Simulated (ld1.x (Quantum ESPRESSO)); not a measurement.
**Ce (Z = 58): ultrasoft pseudisation with PBE, scalar-relativistic reference atom.**

* Element: cerium
* Generator: ld1.x (Quantum ESPRESSO) 7.5
* Type: ultrasoft
* Functional: PBE
* Relativity: scalar-relativistic
* Frozen core: [Xe]
* Valence charge: 4
* Reference configuration: 4f1 5d1 6s2 6p0
* Partial waves: 6s (bound): rcut 3.80, rcutus 4.15 bohr; 6s channel at 1.85 Ry: rcut 3.80, rcutus 4.15 bohr; 6p (bound, empty): rcut 2.90, rcutus 3.45 bohr; 6p channel at 1.2 Ry: rcut 2.90, rcutus 3.45 bohr; 5d (bound): rcut 3.90, rcutus 4.10 bohr; 5d channel at 0.1 Ry: rcut 3.90, rcutus 4.10 bohr; 4f (bound): rcut 0.80, rcutus 1.05 bohr; 4f channel at 1.95 Ry: rcut 0.80, rcutus 1.05 bohr
* Local potential: all-electron potential smoothed inside 1.00 bohr (lloc = -2)
* Core correction: none
* Augmentation charge: built from norm-conserving waves at rcut, not smoothed further

(1) Does this generation succeed?

Results:

(1) No. ld1.x (Quantum ESPRESSO) 7.5 stopped with "run_pseudo: Errors in PS-KS equation": the pseudo-atom solver did not find the valence states with the expected number of nodes, which is the usual sign of a ghost state. Before that it printed "Warning: n=1, l=0 expected 0 nodes, found 1".

Time and hardware: the calculation behind this lasted 0.8 s of wall time on one thread (processor not recorded).
